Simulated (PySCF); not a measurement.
Species: C₄H₈FOS (doublet state).
Z-matrix (Å and degrees, GFN2-xTB geometry), rows numbered from 1:
```
C 
C   1  1.5337
F   2  1.3844  1  108.68
C   2  1.4773  1  113.08  3   121.77
S   4  1.7442  2  118.67  1    69.55
C   5  1.8678  4   97.08  2   124.70
O   5  1.4635  4  106.89  2    15.32
H   1  1.0869  2  109.31  3    55.34
H   1  1.0871  2  109.98  3   -64.57
H   1  1.0856  2  108.89  3   174.97
H   2  1.0998  1  108.92  3  -115.69
H   4  1.0761  2  119.04  1   -84.17
H   6  1.0845  5  107.30  4  -179.69
H   6  1.0827  5  107.98  4    60.69
H   6  1.0835  5  108.60  4   -60.13
```

The hyperfine couplings belong to this conformer and change with its torsions.

Identity: `C[S@@]([CH][C@H](F)C)=O` [radical].

Computed with PySCF 2.14.0, UKS B3LYP, pcH-1 on C F H O S, non-relativistic, mean-field spin-orbit, GIAO. Isolated species at its GFN2-xTB geometry (one conformer only). A GFN2-xTB geometry isn't a minimum of the functional, and hyperfine couplings can be far from their values at a DFT geometry. No stability test was run, so a lower SCF solution isn't excluded.

(1) Match the computed a_iso(13C) values +107.8, +95.4, +58.0, -29.9 MHz with the sites C1; C2; C4; C6.

(2) The isotropic 1H couplings, averaged over equivalent nuclei, are +63.1, -43.0, +4.4, -0.1 MHz. Assign them to H8/H9/H10; H11; H12; H13/H14/H15.

## Answers

(1) 
```tsv
site	a_iso (MHz)	ρ(0) (bohr⁻³)	position	distance from C4 (Å)	spin population	largest |T| (MHz)
C1	+58.0	+0.0516	2 bonds from C4	2.51	+0.04	10.3
C2	-29.9	-0.0266	1 bond from C4	1.48	-0.06	3.3
C4	+107.8	+0.0958	largest spin population	0.00	+0.90	144.9
C6	+95.4	+0.0849	2 bonds from C4	2.71	+0.07	16.1
```

(2) 
```
       site  a_iso (MHz)  ρ(0) (bohr⁻³)            position  distance from C4 (Å)  bound to  spin population there  largest |T| (MHz)
  H8/H9/H10         +4.4        +0.0010  γ, 3 bonds from C4                  2.99        C1                  +0.04                5.9
        H11        +63.1        +0.0141  β, 2 bonds from C4                  2.12        C2                  -0.06                9.4
        H12        -43.0        -0.0096   α, 1 bond from C4                  1.08        C4                  +0.90               35.3
H13/H14/H15         -0.1         0.0000  γ, 3 bonds from C4                  3.13        C6                  +0.07                7.0
```

ρ(0) is the spin density at the nucleus and T the dipolar tensor; a_iso includes a spin–orbit part; entries for several nuclei are means. The Mulliken spin populations are largest on C4 (+0.90), C6 (+0.07) and C2 (-0.06). C4 is the only atom above +0.15. The angles at C4 add up to 354.8°, so it is nearly planar; its axial dipolar tensor and the negative coupling of its proton fit spin in a p orbital normal to that plane.

The spin density at the nucleus, in bohr⁻³, is negative for C2 (-0.0266) and H12 (-0.0096), for instance. A restricted open-shell determinant has no negative spin density anywhere; here it arises because α and β orbitals differ (spin polarisation).

Nuclei that the bonding pattern makes equivalent are averaged, as if the motion that swaps them (rotation, inversion, ring flip) were fast. The three 1H nuclei of mean +4.4 MHz run from -3.7 to 18.7 MHz in the frozen geometry. The three 1H nuclei of mean -0.1 MHz run from -5.1 to 9.8 MHz in the frozen geometry.

The PySCF run behind this (15 atoms in its input) took 2.7 min of wall time on one thread of Intel Xeon at 2.5 GHz, with a peak memory of 0.97 GiB. The host was shared with other jobs, which can slow a run.
